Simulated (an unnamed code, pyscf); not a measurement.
•HC=C=NH -> •C≡C–NH₂, a hydrogen shift on the doublet surface: C–H broken, H–N formed. Optimised with ωB97X-D3(BJ)/def2-SVP in PySCF. Wave-function energies: unnamed code, frozen core, UHF references. In kcal/mol, from the reactant's lowest minimum found.

```json
[
 {"level": "B3LYP-D3(BJ)/def2-TZVP", "barrier": "93.69", "reaction energy": "+29.88"},
 {"level": "ωB97M-D3(BJ)/def2-TZVP", "barrier": "91.63", "reaction energy": "+26.70"},
 {"level": "CCSD(T)/cc-pV(D+d)Z", "barrier": "90.64", "reaction energy": "+28.23"},
 {"level": "CCSDT(Q)/cc-pV(D+d)Z", "barrier": "…", "reaction energy": "…"},
 {"level": "CCSD(T)/cc-pV(T+d)Z", "barrier": "91.92", "reaction energy": "+28.89"},
 {"level": "CCSD(T)/cc-pV(Q+d)Z", "barrier": "…", "reaction energy": "+28.93"}
]
```

### Question
What belongs in the gaps?

### Answer

- CCSDT(Q)/cc-pV(D+d)Z, barrier: 90.34
- CCSDT(Q)/cc-pV(D+d)Z, reaction energy: +28.52
- CCSD(T)/cc-pV(Q+d)Z, barrier: 92.11

In cc-pV(D+d)Z, going from CCSD(T) to CCSDT(Q) shifts the barrier by -0.30 and the reaction energy by +0.29 kcal/mol. With HF in the quadruple-zeta basis and the correlation energy extrapolated as X⁻³ from X = 3, 4, CCSD(T) gives 92.29 and +29.02; adding the double-zeta shift gives ΔE‡ = 91.99 and ΔE = +29.31 kcal/mol, without core correlation, relativity or geometry relaxation at these levels. At the saddle there is also a short C–H contact that neither side keeps. •HC=C=NH lies 31.60 kcal/mol over its isomer •H₂C–C≡N (electronic energy, ωB97M-D3(BJ)). •C≡C–NH₂ lies 58.30 kcal/mol over its isomer •H₂C–C≡N (electronic energy, ωB97M-D3(BJ)). One saddle was located; it need not be the lowest between these sides. A UHF reference is spin-contaminated (<S²> up to 0.94, against 0.75 for a pure doublet).
